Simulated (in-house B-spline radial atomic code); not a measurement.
Radial electron density of Ac⁷⁶⁺, [Ne] 3s2 3p1. Method: Dirac-Hartree-Fock, average of configuration, Fermi nucleus of rms radius 5.66974 fm. Calculated with an all-electron radial atomic-structure program (B-spline basis).

Columns: r (bohr), 4πr²n(r) (electrons per bohr), bar.

```
0.000312    3.537 #
0.000368    4.546 #
0.000434    5.818 ##
0.000512    7.422 ##
0.000604    9.433 ###
0.000712    11.93 ####
0.000839    15.01 #####
0.000989    18.81 ######
 0.00117    23.56 #######
 0.00138    29.21 #########
 0.00162    35.75 ###########
 0.00191    43.64 #############
 0.00225    52.72 ################
 0.00266    63.22 ###################
 0.00313    74.46 #######################
 0.00369    86.54 ##########################
 0.00436    98.98 ##############################
 0.00514    110.7 #################################
 0.00606    120.8 #####################################
 0.00714    128.3 #######################################
 0.00842    132.2 ########################################
 0.00992    131.9 ########################################
  0.0117    127.6 #######################################
  0.0138    120.3 ####################################
  0.0163    112.5 ##################################
  0.0192    107.6 #################################
  0.0226    108.4 #################################
  0.0267    116.2 ###################################
  0.0314    128.8 #######################################
  0.0371    141.3 ###########################################
  0.0437    145.6 ############################################
  0.0515      136 #########################################
  0.0607    112.4 ##################################
  0.0716     81.8 #########################
  0.0844    55.15 #################
  0.0996     39.4 ############
   0.117    33.47 ##########
   0.138     29.8 #########
   0.163    22.89 #######
   0.192    13.64 ####
   0.227    5.783 ##
   0.267    1.747 #
   0.315   0.3381 
   0.372  0.03946 
   0.438 0.002739 
   0.517 9.443e-05
```

On this grid the curve has 2 maxima, near 0.00842, 0.0437 bohr.

The 3p1/2 radial function P(r) = rR(r), positive near the nucleus, with its small component Q(r) (sign convention: Q ≈ (P' + κP/r)/2c):

| r (bohr) | P | Q |
| --- | --- | --- |
| 0.000225 | 0.02225 | 0.06416 |
| 0.000312 | 0.03083 | 0.08243 |
| 0.000434 | 0.04202 | 0.1056 |
| 0.000604 | 0.05694 | 0.1346 |
| 0.000839 | 0.07713 | 0.1704 |
| 0.00117 | 0.1056 | 0.2149 |
| 0.00162 | 0.1451 | 0.2671 |
| 0.00225 | 0.2025 | 0.3287 |
| 0.00313 | 0.2865 | 0.3979 |
| 0.00436 | 0.4097 | 0.4702 |
| 0.00606 | 0.5858 | 0.5355 |
| 0.00842 | 0.83 | 0.5788 |
| 0.0117 | 1.145 | 0.5781 |
| 0.0163 | 1.502 | 0.5065 |
| 0.0226 | 1.783 | 0.3484 |
| 0.0314 | 1.778 | 0.1122 |
| 0.0437 | 1.183 | -0.1417 |
| 0.0607 | -0.1524 | -0.3031 |
| 0.0844 | -1.871 | -0.2866 |
| 0.117 | -2.94 | -0.128 |
| 0.163 | -2.534 | 0.01765 |
| 0.227 | -1.196 | 0.04427 |
| 0.315 | -0.2718 | 0.01538 |
| 0.438 | -0.02275 | 0.001594 |

Timing: a run of the calculation behind this took 0.46 s on one thread (processor not recorded).
